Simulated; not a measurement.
Q: Coherent X-ray form factor from a spherical all-electron density. Calculated with a radial shooting solver on a logarithmic mesh with Libxc functionals: scalar-relativistic Kohn-Sham, r2SCAN, spin-polarised, spherical densities, finite nucleus; meta-GGA in the generalised Kohn-Sham scheme; Fermi nuclear charge, rms radius of each element as measured or else 0.836 A^(1/3) + 0.57 fm.

sin(theta)/lambda (1/angstrom)  f0 (electrons)
0.05                                    53.914
0.1                                     53.656
0.15                                    53.232
0.2                                     52.646
0.25                                    51.906
0.3                                     51.024
0.4                                     48.880
0.5                                     46.324
0.6                                     43.481
0.8                                     37.429
1                                       31.605
1.25                                    25.497
1.5                                     21.031
2                                       15.972

The species is in the configuration that NIST lists as its ground one. Which atom or ion scatters so?

A: The astatine ion At31+, [Kr] 4d10 4f8. Extrapolating in s^2 from the first two rows gives f0(0) = 54.0, near the electron count 54; among species with that count, the fall with angle is slower the higher Z, and the table is that of Z = 85; from so few rows the species is fixed only to a neighbour or two.

Time and hardware: the calculation behind this took 0.16 s of wall time on one thread (processor not recorded).
